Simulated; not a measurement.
Born–Oppenheimer molecular dynamics of CH₂AlNO (6 atoms, charge 0, multiplicity 1). It starts from a relaxed structure.

All numbers below come from RKS r2SCANh/6-31G.

```
ensemble        : NVT, Langevin thermostat
time step       : 1 fs
steps asked     : 150
set temperature : 500 K
friction        : 0.005 /fs
seed            : 130211
```

First frame:

```xyz
6
Properties=species:S:1:pos:R:3
N 1.121 -0.898 -1.104
C 0.376 -0.322 -0.277
O 0.288 -0.530 1.110
Al -0.928 0.791 0.690
H 1.054 -0.621 -2.080
H -1.912 1.580 1.660
```

**Question.** What does the run give?

**Answer.** All steps were run.

```
steps done                                               : 150
time covered                                             : 150 fs
mean temperature over the second half                    : 593 K
spread of the potential energy over the second half      : 6.2 meV per atom
mean potential energy of the second half above the start : 18.6 meV per atom
```

The mean temperature of the second half is 19 % above the set value. A run of 0.15 ps of so small a system gives no equilibrium averages. Limits of this set-up: no polarisation functions.

**Question.** What happens to the structure?

**Answer.** The same pairs are bonded in the first frame and the last. Pairs count as bonded within 1.25 times the sum of covalent radii (0.12 Å more for H–H). The details hang on the random start.

**Question.** How do temperature and energy run in time?

**Answer.** 
```
time (fs)  T (K)  potential energy less start (eV)
      0.0    417                             0.000
      7.0    267                             0.043
     14.0    245                             0.078
     21.0    270                             0.097
     28.0    348                             0.068
     35.0    480                             0.040
     42.0    490                             0.065
     49.0    401                             0.097
     56.0    439                             0.062
     63.0    427                             0.057
     70.0    379                             0.072
     77.0    438                             0.094
     84.0    490                             0.077
     91.0    549                             0.070
     98.0    619                             0.097
    105.0    549                             0.138
    112.0    675                             0.107
    119.0    761                             0.078
    126.0    588                             0.138
    133.0    512                             0.188
    140.0    615                             0.103
    147.0    697                             0.130
```

Time of the run: 2.6 min on 1 thread of Intel(R) Xeon(R) 6975P-C (Granite Rapids), with other jobs on the host, peak memory 0.11 GiB.
